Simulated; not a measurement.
Consider the formal hydrolysis of the Al–Sn bond: `[CH3][Al]([CH3])[SnH3]` + H₂O → `[CH3][Al]([CH3])[OH]` + `[SnH4]`.

Program: an electronic-structure code. Geometries: PBE0-D4/def2-TZVP. ΔE: electronic, gas phase. CCSD(T)/CBS adds triple-zeta CCSD(T) − MP2 to the extrapolated MP2 energy (def2 sets, frozen cores). This one scheme is used for every species. Functionals use def2-TZVPP. Elements past krypton have def2 core potentials. For Sn outer-core shells are correlated without core-valence functions, which leaves a few kJ/mol of doubt a bond. Each species was taken in one conformer, which may not be the lowest.

```json
{"species": "`[CH3][Al]([CH3])[SnH3]`", "PBE energy (Eh)": "-538.12434"}
{"species": "H₂O", "PBE energy (Eh)": "-76.38007"}
{"species": "`[CH3][Al]([CH3])[OH]`", "PBE energy (Eh)": "-397.88946"}
{"species": "`[SnH4]`", "PBE energy (Eh)": "-216.64853"}
```

Problem. Work out ΔE.

Solution. ΔE = (-397.88946) + (-216.64853) − (-538.12434) − (-76.38007) = -0.03358 Eh = -0.91 eV. CCSD(T)/CBS gives -0.94 eV.

Largest T1 diagnostic among the species: 0.013.

In def2-TZVPP, CCSD(T) changes the Hartree–Fock value by +0.14 eV (the triples alone add +0.02 eV) and MP2 changes it by +0.14 eV. The D4 term adds +0.05 eV with B3LYP and +0.03 eV with PBE0; it sums over pairs of atoms, weighted by their polarisabilities, and B3LYP, whose exchange is more repulsive, gets the larger term.

B3LYP here is the variant with VWN-RPA as its local correlation; programs differ in this.

Wall-clock times of runs on species here (3 to 13 atoms): PBE0-D4/def2-TZVPP single point (4 runs), 0.2 to 6.5 s each; CCSD(T)/def2-TZVPP single point (4 runs), 0.3 s to 4.9 min each. They ran on 2 to 4 threads of AMD EPYC 7R13 or Arm Neoverse V1 (where recorded). Some hosts were shared with other jobs. The program was a development build.
